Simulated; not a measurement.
Results of a calculation; reference values are marked as such.
Neutral selenium, 34 electrons, occupied as [Ar] 3d10 4s2 4p4 (the NIST ground configuration).

Level of theory: scalar-relativistic Kohn-Sham, PBE, spin-polarised, spherical densities, finite nucleus; open shells are filled with parallel spins first; Fermi nuclear charge, rms radius 4.14 fm (a radial shooting solver on a logarithmic mesh with Libxc functionals).

Energy parts (hartree):
part                       energy
total                 -2429.97348
kinetic                2479.57796
electron-nucleus      -5858.18551
Hartree                1036.46938
exchange-correlation    -87.83530

Orbitals (lengths in bohr, moments of r in powers of bohr; r(max) is where P^2 peaks):
| orbital | occ. | eigenvalue (hartree) | <r^2> | <r> | <r^4> | r(max) |
|---|---|---|---|---|---|---|
| 1s up | 1 | -459.5441 | 0.002616 | 0.04408 | 0.00001763 | 0.02880 |
| 1s down | 1 | -459.5406 | 0.002616 | 0.04408 | 0.00001763 | 0.02880 |
| 2s up | 1 | -59.05821 | 0.04527 | 0.1959 | 0.003546 | 0.1645 |
| 2s down | 1 | -59.05646 | 0.04527 | 0.1959 | 0.003546 | 0.1645 |
| 2p up | 3 | -51.94561 | 0.03586 | 0.1711 | 0.002581 | 0.1317 |
| 2p down | 3 | -51.94237 | 0.03586 | 0.1711 | 0.002580 | 0.1317 |
| 3s up | 1 | -7.84345 | 0.3795 | 0.5741 | 0.2301 | 0.5022 |
| 3s down | 1 | -7.83890 | 0.3793 | 0.5740 | 0.2297 | 0.5023 |
| 3p up | 3 | -5.61933 | 0.4081 | 0.5897 | 0.2850 | 0.5004 |
| 3p down | 3 | -5.61417 | 0.4076 | 0.5894 | 0.2837 | 0.5004 |
| 3d up | 5 | -1.95074 | 0.5000 | 0.6317 | 0.5678 | 0.4529 |
| 3d down | 5 | -1.94355 | 0.4956 | 0.6296 | 0.5528 | 0.4528 |
| 4s up | 1 | -0.65803 | 3.704 | 1.796 | 22.45 | 1.517 |
| 4s down | 1 | -0.60101 | 3.714 | 1.795 | 22.96 | 1.504 |
| 4p up | 3 | -0.26155 | 6.108 | 2.277 | 68.37 | 1.810 |
| 4p down | 1 | -0.20597 | 6.557 | 2.344 | 83.01 | 1.809 |

The highest occupied level is 4p down at -5.605 eV. The spin density at the nucleus is -0.6548 e/bohr^3 (1s -0.1769, 2s 0.0624, 3s 0.0555, 4s -0.5958).

Timing: the calculation behind this took 0.2 s on one thread (processor not recorded).
